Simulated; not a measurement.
Consider the formal exchange of groups at the Si–C bond: `C#C[SiH2]N` + `CCF` → `CC(F)[SiH2]N` + `C#C`.

Program: an electronic-structure code. Geometries: PBE0-D4/def2-TZVP. ΔE: electronic, gas phase. CCSD(T)/CBS adds triple-zeta CCSD(T) − MP2 to the extrapolated MP2 energy (def2 sets, frozen cores). This one scheme is used for every species. DFT in def2-TZVPP. One conformer a species, not always the lowest.

`C#C[SiH2]N`:

```xyz
9

C    -1.325    1.952    0.542
C    -0.846    0.936    0.102
Si   -0.099   -0.609   -0.553
N     1.375   -1.079    0.181
H    -1.751    2.850    0.929
H     0.154   -0.387   -1.996
H    -1.088   -1.691   -0.336
H     1.370   -1.428    1.127
H     2.211   -0.545    0.003
```

`CCF`:

```xyz
8

C    -0.098   -0.130   -0.752
C     0.024    0.105    0.728
F     1.310    0.519    1.040
H    -1.112   -0.456   -0.994
H     0.600   -0.903   -1.080
H     0.111    0.786   -1.308
H    -0.173   -0.808    1.298
H    -0.662    0.886    1.069
```

`CC(F)[SiH2]N`:

Z-matrix (Å, degrees):
```
C
C 1 1.509
H 1 1.093 2 110.9
H 1 1.093 2 111.2 3 -120.5
H 1 1.093 2 109.8 3 119.4
F 2 1.405 1 109.0 3 57.7
Si 2 1.899 1 114.3 3 177.7
H 2 1.097 1 109.7 3 -58.6
N 7 1.719 2 110.5 1 58.9
H 7 1.485 2 109.5 1 176.7
H 7 1.491 2 106.2 1 -64.4
H 9 1.006 7 121.9 2 -81.5
H 9 1.005 7 120.1 2 129.3
```

`C#C`:

Cartesian coordinates in Å:
```
C -0.359 0.479 0.005
C 0.359 -0.479 -0.005
H -0.997 1.331 0.013
H 0.997 -1.331 -0.013
```

| level | ΔE (kcal/mol) |
| --- | --- |
| PBE0 | 16.1 |
| SCS-MP2/def2-TZVPP | 16.9 |
| CCSD(T)/def2-TZVPP | 15.7 |
| CCSD/CBS(def2) | 15.4 |

What does CCSD(T)/CBS give? (Best estimate.)

The program gave: +15.2 kcal/mol. The listed levels differ from it by 0.9, 1.7, 0.5, 0.2 kcal/mol.

Largest T1 diagnostic among the species: 0.013.

In def2-TZVPP, CCSD(T) changes the Hartree–Fock value by −2.7 kcal/mol (the triples alone add −0.2 kcal/mol) and MP2 changes it by −1.8 kcal/mol. The D4 term adds −1.3 kcal/mol with B3LYP and −0.7 kcal/mol with PBE0; it sums over pairs of atoms, weighted by their polarisabilities, and B3LYP, whose exchange is more repulsive, gets the larger term.

B3LYP here is the variant with VWN-RPA as its local correlation; programs differ in this.

CCSD(T)/CBS has its own doubt, a few kJ/mol and more with outer-core shells, so smaller differences from it don't rank the levels.

Wall times of runs on species here (4 to 13 atoms): PBE0-D4/def2-TZVPP single point (4 runs), 0.4 to 3.7 s each on 2 to 4 threads; PBE0-D4/def2-TZVP relaxation (4 runs), 2.4 to 52 s each on 2 to 4 threads; PBE0-D4/def2-TZVP vibrational analysis (3 runs), 6 s to 2.8 min each on 2 threads; CCSD(T)/def2-TZVPP single point (4 runs), 1.1 s to 4.6 min each on 2 to 4 threads. They ran on Arm Neoverse V1 or Intel Xeon Platinum 8259CL (where recorded). Some hosts were shared, so the times are rough. The program was a development build.
